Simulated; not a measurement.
Species: P. Configuration: [Ne] 3s2 3p2.75 4s0.25 (fractional occupations, a model configuration).

Method: non-relativistic Kohn-Sham, B86b exchange with PBE correlation, spin-polarised, spherical densities, point nucleus; open shells are filled with parallel spins first; computed with a radial shooting solver on a logarithmic mesh with Libxc functionals.

Energy parts (eV):
total: -9284.627
kinetic: 9272.157
electron-nucleus: -22083.820
Hartree: 4155.642
exchange-correlation: -628.606

Orbitals (lengths in bohr, moments of r in powers of bohr; <r^-3> diverges for s and p1/2; r(90%) holds 90 % of the orbital's charge):
| orbital | occ. | eigenvalue (eV) | <r> | r(90%) | <1/r> | <r^-3> |
|---|---|---|---|---|---|---|
| 1s up | 1 | -2079.810 | 0.1040 | 0.186 | 14.57 | - |
| 1s down | 1 | -2079.524 | 0.1040 | 0.186 | 14.57 | - |
| 2s up | 1 | -174.2849 | 0.5217 | 0.820 | 2.807 | - |
| 2s down | 1 | -173.9855 | 0.5216 | 0.819 | 2.806 | - |
| 2p up | 3 | -125.7749 | 0.4858 | 0.812 | 2.706 | 62.80 |
| 2p down | 3 | -125.3713 | 0.4857 | 0.812 | 2.705 | 62.73 |
| 3s up | 1 | -15.9408 | 1.880 | 2.84 | 0.7245 | - |
| 3s down | 1 | -13.3271 | 1.888 | 2.88 | 0.7283 | - |
| 3p up | 2.75 | -7.3714 | 2.277 | 3.57 | 0.5925 | 3.948 |
| 3p down | 0 | -4.8768 | 2.374 | 3.79 | 0.5770 | 3.815 |
| 4s up | 0.25 | -1.0819 | 7.371 | 11.3 | 0.1755 | - |

The highest occupied level is 4s up at -1.082 eV. The configuration is held as typed, so some empty levels lie below it. Virial ratio -V/T = 2.00134. The electron density at the nucleus is 2193 e/bohr^3. The density falls to 0.001 e/bohr^3 at r = 4.19 bohr. Spin moment in Bohr magnetons: 3. Summed over all electrons, <r^2> = 43.53 bohr^2, which gives a Langevin (diamagnetic) susceptibility term of -34.5 x 10^-6 cm^3/mol.

The run behind this took 0.13 s of wall time on one thread (processor not recorded).
